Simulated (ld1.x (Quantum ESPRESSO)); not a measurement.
## What the settings do to the TM potential of polonium (Po)

Base potential:

```
Element                 : Po
Generator               : ld1.x (Quantum ESPRESSO) 7.5
Type                    : norm-conserving Troullier–Martins (Kleinman–Bylander form)
Functional              : PBE
Relativity              : scalar-relativistic
Frozen core             : [Xe] 4f14 5d10
Valence charge          : 6
Reference configuration : 6s2 6p4
Partial waves           : 6s (bound): rc 1.50 bohr; 6p (bound): rc 2.10 bohr
Local potential         : the p channel
Core correction         : a·sin(br)/r model core, default radius (core density twice the valence density)
```

Cutoffs, loose and tight: the cutoffs (Ry, on a coarse ladder) from which the occupation-weighted sum of valence levels, in a spherical-Bessel basis at the reference potential, stays within 10 and 1 mRy of its value at 400 Ry. They do not see the model core or the augmentation charge, which bear on the density cutoff. Test errors are all-electron minus pseudo excitation energies from the reference, over the configurations 6s2 6p3; 6s2 6p2; 6s2 6p1; 6s2 6p3.5; 6s0 6p6; 6s1 6p5; 6s2 6p0. A dash means not determined; rows that change the core or the reference have their own tests.

A true bound ghost makes a file unfit for plane-wave use even where its test errors are small: the radial tests pick states by their node count and pass the ghost by.

The default core radius of the base comes out at 1.64 bohr.

```csv
change,outcome,"cutoff, loose","cutoff, tight",bound ghosts,largest test error (meV)
base,generated,60 Ry,140 Ry,none,-426
core correction a·sin(br)/r model core inside 1.00 bohr,generated,60 Ry,140 Ry,none,-424
"all radii but the core radius scaled by about 1.29 (s 1.94, p 2.70 bohr)",generated,30 Ry,50 Ry,none,-464
wave 6s (bound): rc 1.50 bohr becomes 6s (bound): rc 1.92 bohr,generated,30 Ry,50 Ry,none,-436
wave 6p (bound): rc 2.10 bohr becomes 6p (bound): rc 2.82 bohr,generated,60 Ry,140 Ry,none,-476
```

**Question.** What comes out with this change to the base: local potential all-electron potential smoothed inside 1.70 bohr (lloc = -2)?

**Answer.** outcome: generated; cutoff, loose: 55 Ry; cutoff, tight: 140 Ry; bound ghosts: d; largest test error (meV): -343.

**Question.** What comes out with this change to the base: reference 6s1 6p5?

**Answer.** outcome: generated; cutoff, loose: 40 Ry; cutoff, tight: 110 Ry; bound ghosts: none; largest test error (meV): -307.

Time and hardware: 7 timed runs behind this took 1.5 to 2.2 s of wall time each (median 1.6 s), on one thread (processor not recorded).
